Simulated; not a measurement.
# Ligand exchange: BH(CH3)(SH) + C4H12Si → BH(CH3)(SiH3) + C4H10S

Gas-phase species: BH(CH3)(SH), singlet; C4H12Si `CC(C)(C)[SiH3]`, singlet; BH(CH3)(SiH3), singlet; C4H10S (2-methyl-2-propanethiol) `CC(C)(C)S`, singlet. The partners trade SH for SiH3: B–SH and C–SiH3 bonds give way to B–SiH3 and C–SH.

Shapes, held fixed at every level: PBE0-D4/def2-TZVP. Flexible molecules stand in one conformer, not always the lowest. Programs: an electronic-structure code. Electronic energies: no zero-point or thermal term.

Task: Estimate ΔE of this reaction.

Result: The highest level, CCSD(T)/CBS estimate, gives ΔE = +141.4 kJ/mol; the levels span +137.6 to +146.9. The column of differences is taken from that level and isn't an error. No measured value is set beside it here. The CBS estimate extrapolates MP2 from def2-TZVPP and def2-QZVPP and adds CCSD(T) − MP2 in the triple-zeta set, cores frozen.

| level | kind | ΔE (kJ/mol) | less CCSD(T)/CBS estimate |
| --- | --- | --- | --- |
| HF/def2-TZVPP | Hartree–Fock | +137.6 | -3.8 |
| PBE-D4/def2-TZVPP | GGA | +141.3 | -0.1 |
| BHLYP-D4/def2-TZVPP | global hybrid | +144.1 | +2.7 |
| B2PLYP/def2-TZVPP | double hybrid | +144.5 | +3.1 |
| CCSD/def2-SVP | coupled cluster or CI | +146.9 | +5.5 |
| CCSD/def2-TZVPP | coupled cluster or CI | +142.0 | +0.6 |
| CCSD(T)/CBS estimate | coupled cluster or CI | +141.4 | 0.0 |

Cost: 27 timed runs behind this (inputs of 8 to 17 atoms) took 1.2 s to 5.2 min of wall time each (median 5.5 s), on 2 to 4 threads of Intel Xeon or Intel Xeon 6975P-C (where recorded). For example: PBE-D4/def2-TZVPP single point (4 runs), 2 to 4.3 s each; CCSD(T)/def2-TZVPP single point (4 runs), 24 s to 5.2 min each. Each time covers all that its run computed. Some hosts were shared, so the times are rough. The program was a development build.
